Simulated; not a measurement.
Values are calculated unless marked as measured or tabulated.
All-electron atom: Cs V in [Kr] 4d10 5s1 5p4 (not the ground configuration).

Level of theory: scalar-relativistic Kohn-Sham, PBE, spin-unpolarised, spherical densities, point nucleus (a radial shooting solver on a logarithmic mesh with Libxc functionals).

Energy parts (hartree):
total: -7782.4500
kinetic: 8200.1650
electron-nucleus: -18750.3773
Hartree: 2958.3199
exchange-correlation: -190.5575

Orbitals (lengths in bohr, moments of r in powers of bohr; r(90%) holds 90 % of the orbital's charge):
orbital  occ.  eigenvalue (hartree)  r(90%)   <1/r>      <r^4>      <r^2>
1s          2             -1317.321  0.0470   59.40  2.245e-06  0.0009250
2s          2             -208.0439   0.173   13.64  0.0003777    0.01483
2p          6             -186.7924   0.160   13.00  0.0002743    0.01177
3s          2             -44.56863   0.439   4.918    0.01583     0.1021
3p          6             -37.73040   0.445   4.668    0.01658     0.1022
3d         10             -27.69684   0.429   4.423    0.01416    0.08836
4s          2              -9.73926   0.998   2.019     0.4310     0.5433
4p          6              -7.55024    1.07   1.858     0.5765     0.6192
4d         10              -4.35947    1.25   1.593      1.055     0.8009
5s          1              -2.45165    2.33  0.8064      12.70      2.981
5p          4              -1.89360    2.65  0.7050      21.15      3.820

The highest occupied level is 5p at -51.528 eV. The density falls to 0.001 e/bohr^3 at r = 3.46 bohr. Summed over all electrons, <r^2> = 32.87 bohr^2, which gives a Langevin (diamagnetic) susceptibility term of -26 x 10^-6 cm^3/mol.

Timing: the run behind this took 0.13 s (wall time) on one thread (processor not recorded).
